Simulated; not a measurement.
Born–Oppenheimer molecular dynamics of AlH5NOPSi (10 atoms, charge 0, multiplicity 1). It starts at the highest image of a converged band. Of that band: Neighbouring images differ by up to 1.6 eV, so the band resolves the path poorly. A vibrational analysis at the climbing image gives one clearly imaginary mode, 1505i cm⁻¹: a first-order saddle point.

Computed with an electronic-structure code, RKS B3LYP/def2-SVP.

```json
{"ensemble": "NVE (velocity Verlet)", "time step": "0.5 fs", "steps asked": "200", "starting velocities drawn for": "100 K", "seed": "3519"}
```

First frame:

```xyz
10
Properties=species:S:1:pos:R:3
Al -1.071 1.604 -0.043
N 0.118 0.260 0.219
Si 0.043 -1.682 0.753
O 1.635 -1.649 0.103
P 1.799 -0.035 -0.320
H -2.459 1.456 0.696
H -0.659 2.830 -0.952
H -0.012 -0.284 1.525
H -0.825 -2.429 -0.235
H 1.515 -0.121 -1.744
```

Question: What does the run give?

Answer: The run went to its last step.

```
steps done                                               : 200
time covered                                             : 100 fs
mean temperature over the second half                    : 1440 K
spread of the potential energy over the second half      : 53.2 meV per atom
mean potential energy of the second half above the start : -138.7 meV per atom
```

The conserved energy stayed within 0.68 meV per atom of its start (net change 0.2 meV per atom), so the integration is sound. The system heated up, since it started high on the potential surface and ran downhill. A run of 0.1 ps of so small a system gives no equilibrium averages. The orbitals stay closed-shell, which can raise the energy where a bond breaks towards radicals; this wasn't checked here.

Question: What happens to the structure?

Answer: The step under study would form N2–H8 and break Si3–H8. These pairs go: N2–H8 1.42 → 2.58 Å, Si3–H8 1.60 → 1.31 Å. In the last frame they stand as before the step (other bonds may differ from the relaxed reactants and products). These pairs come and go: their bonding changes 8 times, last at 92 of 100 fs, so the outcome isn't settled. It ends as one piece, AlH5NOPSi. Pairs count as bonded within 1.25 times the sum of covalent radii (0.12 Å more for H–H). The details hang on the random start.

Question: How do temperature and energy run in time?

Answer: 
```tsv
time (fs)	T (K)	potential energy less start (eV)	conserved less start (meV/atom)
0.0	100	0.000	0.00
8.0	41	0.061	0.01
16.0	57	0.044	0.01
24.0	225	-0.128	0.07
32.0	2414	-2.396	-0.34
40.0	1167	-1.103	0.04
48.0	1826	-1.790	-0.52
56.0	914	-0.842	0.01
64.0	2452	-2.438	-0.64
72.0	1706	-1.661	-0.02
80.0	1319	-1.262	-0.19
88.0	817	-0.742	-0.04
96.0	2040	-2.009	-0.27
```

Run time: 8 min on 2 threads of Arm Neoverse V2, on a shared host, peak memory 0.24 GiB.
